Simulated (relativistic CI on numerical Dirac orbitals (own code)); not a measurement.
Radial Dirac CI calculation of Dy57+.

Command:

```sh
python run_levels.py task.json out
```

Input:

```
atom Dy  Z=66  charge=57  electrons=9
nucleus A=164  rms_radius_fm=5.2218
hamiltonian dirac-coulomb  breit=on  qed=on  c_scale=1
orbitals kli  potential=per-configuration
slater_scale 1
correlation none
mixing on
grid step=0.03 r_max=2.3
scf mixing=0.4 start=green max_iterations=150 tolerance=2e-08 node_fill=0.05
configurations
  [He] 2s2 2p5
  [He] 2s 2p6
end
```

Output:

```
SCF 1: [He] 2s2 2p5
 iter      energy (Ha)   residual   last orbital (Ha)
    1     -8137.639244   3.57e+00   -534.20278
    2     -8146.223643   2.13e+00   -501.50129
    3     -8150.868472   3.94e-02   -455.41994
    4     -8150.871588   7.56e-03   -455.81414
    5     -8150.871753   6.97e-05   -455.67071
    6     -8150.871752   1.38e-05   -455.67244
    7     -8150.871752   1.69e-07   -455.67217
    8     -8150.871752   1.09e-08   -455.67217
SCF 2: [He] 2s 2p6
 iter      energy (Ha)   residual   last orbital (Ha)
    1     -8101.366239   3.64e+00   -534.20278
    2     -8110.582884   2.17e+00   -500.86187
    3     -8115.553627   3.97e-02   -454.04110
    4     -8115.557584   6.08e-03   -454.38241
    5     -8115.557638   1.65e-04   -454.25817
    6     -8115.557639   8.86e-06   -454.25658
    7     -8115.557639   2.47e-07   -454.25647
    8     -8115.557639   2.44e-09   -454.25647
orbital energies (Ha): 1s -2155.5082  2s -499.1425  2p1/2 -486.7084  2p3/2 -455.6722
configuration averages (Ha): Dirac-Coulomb, Breit, QED
  2s2 2p5                      -8150.871752    8.148244    7.409777
  2s 2p6                       -8115.557639    8.322874    6.990936
levels: no., configuration, term, J, E (cm-1), weight
   1 2s2 2p5                2P*  3/2              0.0  1.00
   2 2s2 2p5                2P*  1/2        6646555.2  1.00
   3 2s 2p6                 2S   1/2        9912446.3  1.00
lowest total energy -8145.408409 Ha
end: converged
```

Against the reference input this run has: grid step 0.03. The reference run ends at -8145.408633 Ha with Breit and QED terms.
